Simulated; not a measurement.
The numbers below are computed, except where a source is named.
Ge9+, configuration [Ar] 3d5.

Level of theory: scalar-relativistic Kohn-Sham, PBE, spin-polarised, spherical densities, finite nucleus; open shells are filled with parallel spins first; Fermi nuclear charge, rms radius 4.0742 fm (a radial shooting solver on a logarithmic mesh with Libxc functionals).

Energy parts (hartree):
part                       energy
total                 -2067.87578
kinetic                2106.30072
electron-nucleus      -4796.76012
Hartree                 695.39414
exchange-correlation    -72.81053

Orbitals (lengths in bohr, moments of r in powers of bohr; r(max) is where P^2 peaks):
orbital	occ.	eigenvalue (hartree)	r(max)	<r^4>	<1/r>	<r^2>
1s up	1	-411.0322	0.03073	0.00002277	32.38	0.002974
1s down	1	-411.0320	0.03073	0.00002276	32.38	0.002974
2s up	1	-58.85188	0.1761	0.004677	7.104	0.05200
2s down	1	-58.64233	0.1759	0.004630	7.123	0.05175
2p up	3	-52.46711	0.1413	0.003433	6.963	0.04136
2p down	3	-52.31052	0.1411	0.003387	6.979	0.04110
3s up	1	-13.82530	0.5286	0.2438	2.426	0.3982
3s down	1	-13.48981	0.5302	0.2509	2.405	0.4033
3p up	3	-11.83348	0.5237	0.2741	2.306	0.4124
3p down	3	-11.49883	0.5259	0.2850	2.282	0.4195
3d up	5	-8.61482	0.4601	0.3127	2.099	0.4084
3d down	0	-8.25701	0.4652	0.3393	2.074	0.4233

The highest occupied level is 3d up at -234.42 eV. Summed over all electrons, <r^2> = 5.696 bohr^2, which gives a Langevin (diamagnetic) susceptibility term of -4.51 x 10^-6 cm^3/mol.

Cost: the calculation behind this took 0.18 s of wall time on one thread (processor not recorded).
